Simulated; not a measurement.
`BB(C)Cl` + HI → `BB(C)I` + HCl  (ligand exchange at a B–Cl bond)

Isolated molecules relaxed with PBE0-D4/def2-TZVP; ΔE leaves out vibrations. CCSD(T)/CBS adds triple-zeta CCSD(T) − MP2 to the extrapolated MP2 energy (def2 sets, frozen cores). This one scheme is used for every species. Functionals use def2-TZVPP. def2 core potentials past Kr. For I outer-core shells are correlated without core-valence functions, which leaves a few kJ/mol of doubt a bond. Close contacts that the SMILES don't draw, and that count in the energies: I···B 2.66 Å in `BB(C)I`.

| species | r2SCANh-D4 energy (Eh) |
| --- | --- |
| `BB(C)Cl` | -550.96870 |
| HI | -298.41070 |
| `BB(C)I` | -388.59380 |
| HCl | -460.78460 |

Work out ΔE.

ΔE = (-388.59380) + (-460.78460) − (-550.96870) − (-298.41070) = 0.00100 Eh = +0.6 kcal/mol. CCSD(T)/CBS gives +0.5 kcal/mol.

Largest T1 diagnostic among the species: 0.012.

At CCSD(T), def2-SVP lies +5.2 kcal/mol from the extrapolated value and def2-TZVPP +1.1 kcal/mol. Leaving LDA and LC-ωPBE aside and taking each functional with its dispersion term where it has one, the values, not all of them listed here, spread over 5.4 kcal/mol, from PBE-D4 to CAM-B3LYP-D4. LDA lies −1.6 kcal/mol from PBE without D4. From BLYP to BHLYP (50 % exact exchange), in def2-TZVPP and without D4, ΔE moves by +2.2 kcal/mol.

Wall-clock times of runs on species here (2 to 9 atoms): PBE-D4/def2-TZVPP single point (4 runs), 0.25 to 2.9 s each; PBE0-D4/def2-TZVP vibrational analysis (4 runs), 1.5 s to 2.2 min each. They ran on 2 threads of Arm Neoverse V1 or Intel Xeon 6975P-C (where recorded). Some hosts were shared with other jobs. The program was a development build.
